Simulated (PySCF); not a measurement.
CH7FOSi3, SMILES O[Si]1(F)[SiH2]C[SiH2]1.

Geometry optimised at ωB97X-D3(BJ)/def2-SVP. The geometry has at least one imaginary mode, so it is a saddle point at that level. This is a generated structure with no PubChem entry under its InChIKey; it may be hypothetical. One conformer was computed; it need not be the lowest.

Method: ωB97X-D3(BJ)/def2-SVP run with PySCF.

Frequencies are harmonic and unscaled.

Computed harmonic wavenumbers and intensities:
```csv
mode,ν (cm⁻¹),IR (km/mol),moving atoms (share of kinetic energy)
1,202i,84.9,"H 79 %, O 18 %"
2,79,0.3,"C 31 %, H 27 %, F 21 %, O 10 %, Si 10 %"
3,139,10.0,"F 38 %, H 27 %, O 19 %, Si 14 %"
4,150,1.5,"Si 37 %, H 35 %, F 20 %"
5,234,5.9,"Si 52 %, O 22 %, F 14 %, H 12 %"
6,239,20.4,"O 36 %, F 24 %, Si 22 %, H 12 %"
7,313,18.6,"Si 48 %, H 27 %, F 10 %, C 8 %"
8,366,0.3,"H 69 %, Si 29 %"
9,429,19.8,"Si 48 %, H 29 %, O 11 %, F 11 %"
10,487,4.6,"H 51 %, Si 44 %"
11,493,42.0,"Si 77 %, H 20 %"
12,563,21.2,"H 76 %, Si 12 %"
13,587,1.0,H 95 %
14,650,3.8,"H 46 %, C 42 %, Si 9 %"
15,673,14.0,"H 47 %, Si 32 %, C 20 %"
16,716,9.4,"H 69 %, C 22 %, Si 8 %"
17,746,205.2,"H 60 %, O 25 %, F 12 %"
18,788,25.1,"H 64 %, C 26 %, Si 9 %"
19,847,292.8,"H 67 %, Si 16 %, C 13 %"
20,893,116.8,"Si 42 %, F 40 %, H 14 %"
21,930,182.8,H 95 %
22,937,39.3,"H 45 %, Si 27 %, O 25 %"
23,966,49.9,"H 61 %, Si 23 %, O 17 %"
24,975,8.7,H 92 %
25,1026,51.0,"H 70 %, C 28 %"
26,1383,10.6,"H 91 %, C 9 %"
27,2237,130.2,H 98 %
28,2244,118.4,H 97 %
29,2249,125.1,H 96 %
30,2252,86.7,H 96 %
31,3089,0.6,H 94 %
32,3173,0.0,"H 91 %, C 9 %"
33,3932,173.5,H 94 %
```
